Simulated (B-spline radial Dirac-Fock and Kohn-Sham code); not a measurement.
Magnetic form factor of the 4d shell of Ac⁴⁷⁺

System: Ac⁴⁷⁺, configuration [Kr] 4d6.

Method: Dirac-Fock orbitals of the configuration average with a finite nucleus. Computed with an atomic code on a B-spline grid. ⟨j_K⟩ is the integral of the 4d radial density with the spherical Bessel function j_K(4πsr), s = sin θ/λ.

| s (Å⁻¹) | ⟨j0⟩ | ⟨j2⟩ | ⟨j4⟩ |
| --- | --- | --- | --- |
| 0 | 1.0000 | 0.0000 | 0.0000 |
| 0.05 | 0.9977 | 0.0009 | 0.0000 |
| 0.1 | 0.9910 | 0.0036 | 0.0000 |
| 0.15 | 0.9799 | 0.0080 | 0.0000 |
| 0.2 | 0.9645 | 0.0141 | 0.0001 |
| 0.25 | 0.9450 | 0.0218 | 0.0002 |
| 0.3 | 0.9216 | 0.0309 | 0.0004 |
| 0.35 | 0.8946 | 0.0413 | 0.0006 |
| 0.4 | 0.8644 | 0.0528 | 0.0011 |
| 0.45 | 0.8312 | 0.0652 | 0.0017 |
| 0.5 | 0.7953 | 0.0784 | 0.0025 |
| 0.6 | 0.7175 | 0.1061 | 0.0050 |
| 0.7 | 0.6339 | 0.1342 | 0.0087 |
| 0.8 | 0.5479 | 0.1611 | 0.0138 |
| 0.9 | 0.4625 | 0.1854 | 0.0204 |
| 1 | 0.3803 | 0.2057 | 0.0285 |
| 1.1 | 0.3036 | 0.2212 | 0.0380 |
| 1.2 | 0.2343 | 0.2314 | 0.0485 |
| 1.4 | 0.1220 | 0.2351 | 0.0714 |
| 1.6 | 0.0469 | 0.2186 | 0.0938 |

Radial moments of the shell: ⟨r²⟩ = 0.1225, ⟨r⁴⟩ = 0.02191, ⟨r⁶⟩ = 0.005148 in powers of bohr.
